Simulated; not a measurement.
Energy profile

The step: C₂H₇BO ([CH3][BH][O][CH3]) → CH₃B ([BH][CH2]) + CH₄O ([CH3][OH]) (still joined by a long B–O bond); bonds formed: O2–H5; bonds broken: C4–H5; bonds weakened to dative contacts: B1–O2 (atoms numbered as in the saddle structure below).

B1  (-1.015, 0.035, 0.503)
O2  (0.029, -0.879, -0.155)
C3  (1.402, -0.756, 0.209)
C4  (-1.173, 1.124, -0.441)
H5  (-0.498, -0.182, -0.947)
H6  (-1.589, -0.413, 1.444)
H7  (1.495, -0.958, 1.278)
H8  (1.770, 0.251, -0.003)
H9  (1.977, -1.489, -0.356)
H10  (-0.331, 1.536, -1.004)
H11  (-2.068, 1.730, -0.530)
(Å)

Electronic energies by CCSD(T) at an estimated basis limit (MP2 extrapolated from triple and quadruple zeta, plus CCSD(T) − MP2 in triple zeta), on PBE0-D4/def2-TZVP structures; C2H7BO, singlet; no counterpoise correction. Program: an electronic-structure code. Basis: def2-TZVPP and def2-QZVPP. Cores are frozen in the correlated methods. Extrapolation: Hartree–Fock as exp(−7.88 √X), correlation as X^−2.97.

Task: Give the profile in eV, counted from the start structure. (Judge from chemistry; the value comes from the calculation.)

Result: The calculation gives:
```
                                                                                                                             point     eV
                                                                                                                   start structure  0.000
                                                                                                                            saddle  3.400
                                                                                                                     end structure  2.612
separated: CH3B (linked as [BH][CH2]; B1, C4, H6, H10, H11; singlet) + CH4O (linked as [CH3][OH]; O2, C3, H5, H7, H8, H9; singlet)  3.557
```

The T1 diagnostic stays at or below 0.015.

For scale, one of the runs: CCSD(T)/def2-TZVPP, 222 basis functions, launched by `dft run in.yaml --threads 4 --pin off --events-out ev --progress --plain --max-ram 9574MiB`. The run took 61 s on 4 CPU threads of an Arm Neoverse V1 (shared host), with 3.7 GiB of host memory at its peak.
